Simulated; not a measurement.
Reaction (cleavage of the B–B bond): `BBC[SiH3]` + `NCS` → `BNCS` + `BC[SiH3]`

Calculated with an electronic-structure code (gas phase, PBE0-D4/def2-TZVP geometries, no zero-point term in ΔE). CBS: MP2 limit from def2 TZ/QZ plus the TZ coupled-cluster correction, frozen cores. Functionals use def2-TZVPP. One conformer a species, not always the lowest.

```tsv
level	ΔE (kJ/mol)
PBE-D4	-160.8
r2SCAN0-D4	-165.0
r2SCAN0	-165.0
CCSD/def2-TZVPP	-167.9
```

Question: What does CCSD(T)/CBS give? (An estimate is asked.)

Answer: Computed: -166.8 kJ/mol. The listed levels differ from it by 6.0, 1.8, 1.8, -1.1 kJ/mol.

Largest T1 diagnostic among the species: 0.013.

In def2-TZVPP, CCSD(T) changes the Hartree–Fock value by −4.1 kJ/mol (the triples alone add −2.3 kJ/mol) and MP2 changes it by −10.7 kJ/mol. Leaving LDA and LC-ωPBE aside and taking each functional with its dispersion term where it has one, the values, not all of them listed here, spread over 17.4 kJ/mol, from B2PLYP to B97M-V. LDA lies −10.2 kJ/mol from PBE without D4.

CCSD(T)/CBS has its own doubt, a few kJ/mol and more with outer-core shells, so smaller differences from it don't rank the levels.

Wall times of runs on species here (8 to 12 atoms): LC-wPBE/def2-TZVPP single point (4 runs), 1.6 to 4.2 s each; PBE0-D4/def2-TZVP vibrational analysis (4 runs), 53 s to 3.5 min each. They ran on 2 threads of various Arm Neoverse and Intel Xeon processors. The hosts were shared, so the times are rough. The program was a development build.
